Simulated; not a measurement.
Reactions of `CCO[SiH2]N`.

Isolated molecules relaxed with PBE0-D4/def2-TZVP; ΔE leaves out vibrations. CCSD(T)/CBS is the MP2 limit (def2-TZVPP, def2-QZVPP) plus CCSD(T) − MP2 in def2-TZVPP, frozen cores. This one scheme is used for every species, atoms too. Open shells (•) are unrestricted, without spin–orbit coupling. Spin–orbit coupling would lower the free atoms: a little for C, O, Si. One conformer a species, not always the lowest.

```
                                               reaction  CCSD/CBS(def2) (kJ/mol)  CCSD(T)/CBS(def2) (kJ/mol)
                   `CCO[SiH2]N` → `CC[O]`• + `N[SiH2]`•                      507                         516
                `CCO[SiH2]N` + H₂O → `N[SiH2]OCO` + CH₄                       18                          18
`CCO[SiH2]N` + `NC[SiH2]N` → `CN[SiH2]CN` + `CO[SiH2]N`                       57                          57
                `CCO[SiH2]N` → `N[SiH3]` + acetaldehyde                      198                         198
                      `CCO[SiH2]N` → ethanol + `N[SiH]`                      267                         267
             `CCO[SiH2]N` + CH₃OH → `CCO[SiH2]OC` + NH₃                      -48                         -48
                          `CCO[SiH2]N` → `COC(N)[SiH3]`                      287                         283
                  `CCO[SiH2]N` + H₂ → `CCO[SiH3]` + NH₃                       45                          48
                           `CCO[SiH2]N` → `CO[SiH](C)N`                      -33                         -34
             `CCO[SiH2]N` → 2 C• + 9 H• + N• + O• + Si•                     5138                        5201
```

Largest T1 diagnostic: 0.018, for `CC[O]`•.

Wall times of runs on species here (2 to 16 atoms): PBE0-D4/def2-TZVPP single point (20 runs), 0.05 to 12 s each on 2 to 4 threads, plus one NVIDIA H100 GPU for 2 of the runs; PBE0-D4/def2-TZVP vibrational analysis (13 runs), 0.15 s to 2 min each on 2 to 4 threads, plus one NVIDIA H100 GPU for one of the runs. They ran on various AMD EPYC and Arm Neoverse processors (where recorded). Some hosts and some GPUs were shared, and the program was a development build.
